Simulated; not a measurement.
Problem. Numerical settings for neutral einsteinium, [Rn] 5f11 7s2. All-electron calculation, Dirac Kohn-Sham, PBE, spin-unpolarised, spherical densities, point nucleus; open shells fill j = l - 1/2 first. Program: a radial shooting solver on a logarithmic mesh with Libxc functionals. The defaults (mesh step 0.008 in ln r, mesh end at 40 bohr or more with all orbitals vanishing there, Anderson mixing 0.5 over 9 steps, residual threshold near 1e-9 with the energy settled to 1e-9 hartree or 1e-11 of itself, here a cap of 59 iterations) give E = -34007.136 hartree and 5f7/2 at -3.475 eV in 16 iterations. Run on one thread of a shared host, so times are rough (Intel(R) Xeon(R) 6975P-C): 0.18 s of CPU time, 0.18 s wall, 16 iterations on 2728 mesh points. One setting is changed at a time: mesh step in ln r 0.03; mesh step in ln r 0.005; mesh step in ln r 0.08; mesh end (bohr) 2; mesh end (bohr) 20; residual threshold 1e-13; residual threshold 0.001; mixing 0.05; linear mixing, mixing 0.2; linear mixing, mixing 1; mixing history 3; iteration cap 8. Which runs fail to converge, and which converge to a wrong energy?

Solution. Not converged within the cap: mesh step in ln r 0.08; mixing 0.05; linear mixing, mixing 0.2; linear mixing, mixing 1; iteration cap 8. Settled on a wrong energy, with an occupied level pushed above zero by the early mesh end: mesh end (bohr) 2 (+25.1 hartree). Apart from these: no run marked as converged misses the energy by more than 1 mhartree.
